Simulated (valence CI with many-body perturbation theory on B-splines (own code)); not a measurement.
## Ra⁶⁺: key properties

Computed by relativistic CI+MBPT: four valence electrons over a frozen Dirac-Fock core [Xe] 4f14 5d10, radial functions for each j: 9 s, 9 p, 8 d, 6 f, 3 g, 1 h, with the one-electron correlation potential Σ1 (screened to all orders), the two-electron term Σ2, the three-electron term Σ3, Breit, model QED; selected single and double excitations, second order for the rest, scaled by the run's own slope (own B-spline code, finite nucleus).

Against measured spectra of neutral and singly charged lanthanides and actinides this method errs by a few hundred cm⁻¹ within a configuration and by up to about 5,000 between configurations. No measured levels were compared; by estimate levels hold to about 250 cm⁻¹ or 0.2 % of their energy and the worst to 1 %, as in measured heavy ions of charge 2 to 7; those with d or f electrons hold less well.

Levels are named by their leading jj configuration (3d3/2^4 stands for four electrons in 3d with j = 3/2), which in mixed levels can hold well under half, so a name can repeat and another be missing.

Rates and lifetimes use the calculated energies. Strong lines usually hold to 10 to 20 %, long lifetimes can be off by a factor of two.

Task: What is the ground level?

Result: (6s^2 6p1/2^2) J=0, composition 74 % 6s2 6p2 3P + 24 % 6s2 6p2 1S.

Task: What is the ionisation energy?

Result: 84.003 eV; NIST lists 82 ± 2 eV (theoretical).

Task: Where does the other parity begin?

Result: At (6s 6p1/2^2 6p3/2) J=2, 21.708 eV.

Task: Name the longest-lived excited levels whose lifetime is computed, and their main decay.

Result: (6s^2 6p1/2 6p3/2) J=2 at 7.278 eV lives 8.36 ms, mostly by E2 to (6s^2 6p1/2^2) J=0; (5f7/2 6s^2 6p3/2) J=5 at 32.163 eV lives 540 μs, mostly by M1 to (5f7/2 6s^2 6p1/2) J=4; (6s^2 6p1/2 6p3/2) J=1 at 6.501 eV lives 523 μs, mostly by M1 to (6s^2 6p1/2^2) J=0.

Task: How well does LS coupling describe the low levels?

Result: Among the lowest 20 levels the leading LS term, summed over configurations, holds 61 % on average. For single configurations the figures are 57 % in LS and 86 % in jj coupling. Terms mix most in the J = 2 level at 30.792 eV, where the leading one holds 38 %.

Task: Among levels below 36.197 eV, which E1 lines absorb most strongly from the ground level?

Result: to (6s^2 6p1/2 6d3/2) J=1 at 41.10 nm, f = 2.77; to (6s 6p1/2^2 6p3/2) J=1 at 51.20 nm, f = 0.472; to (6s^2 6p1/2 7s) J=1 at 35.62 nm, f = 0.283.

Timing: the run behind this needed 3.9 min on one thread of Arm Neoverse N1. The host was shared with other jobs, which can slow a run.
